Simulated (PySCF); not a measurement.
CBr3F.
Atom-mapped SMILES: `[F:1][C:2]([Br:3])([Br:4])[Br:5]`

Linear response at CAM-B3LYP/def2-SVPD (PySCF, frozen core in the response, non-relativistic). Isolated species at its PBE0-D3(BJ)/def2-SVP geometry, gas phase. The CAM-B3LYP/def2-SVPD calculation is non-relativistic and has no spin–orbit coupling, an omission that weighs most on bromine.

Static isotropic polarisability: 78.20 au (11.59 Å³), principal values 62.3, 86.1, 86.2 au.

(1) What is the polarisability at 1064 nm and at the sodium D line?

(2) What is the isotropic C6 coefficient between two such molecules, C6 = (3/π)∫α(iω)² dω?

(3) Which effective excitation energy ω̄ makes London's formula C6 = (3/4)α²ω̄ exact here?

(4) What three-body coefficient follows from the one-pole estimate C9 = (3/4)·α·C6?

(5) What does −C6/R⁶ come to at R = 8 Å between centres?

(6) What molar refraction at the D line follows from R = (4π/3)·N_A·α′, with α′ the polarisability volume?

(7) What n − 1 at the D line would an ideal gas of it have at 273.15 K and 1 atm (2.6868 × 10¹⁹ cm⁻³), by n − 1 = 2π·N·α′?

(8) How many electrons N does the Slater–Kirkwood formula C6 = (3/4)·√N·α^(3/2) need to give this C6?

Answers

(1) 78.96 au at 1064 nm (+1.0 %), 80.76 au at 589.3 nm (+3.3 %). The rise at 589.3 nm is 3.38 times that at 1064 nm; a pure ω² law gives 3.26. The lowest singlet lies at 258 nm, shorter than both wavelengths.

(2) 2315 au (Eh·bohr⁶) by a ten-point quadrature over imaginary frequencies, which is 1380 eV·Å⁶ or 133 J·nm⁶/mol.

(3) ω̄ = 4·C6/(3α²) = 0.505 Eh = 13.7 eV. A one-pole form α(ω) = α/(1 − ω²/ω̄²) fitted to the 1064 nm value gives 11.9 eV. London's choice of the ionisation energy (10.65 eV, ΔSCF at the same level) gives C6 = 1800 au, 22 % too low.

(4) 136000 au. This is an estimate from the two numbers above, not a computed integral.

(5) -510 J/mol. This is the leading, orientation-averaged term; C8 and higher terms are left out.

(6) α′ = 11.97 Å³ gives R = 30.19 cm³/mol, for isolated, non-vibrating species.

(7) 20.20 × 10⁻⁴, a formal value whether or not that pressure can be reached.

(8) N = (4·C6/3)²/α³ = 19.9; the species has 120 electrons in all.

Cost: about 60 s of CPU time on one thread; the machine was shared, so the figure is rough. This is the whole response run at CAM-B3LYP/def2-SVPD, SCF included.
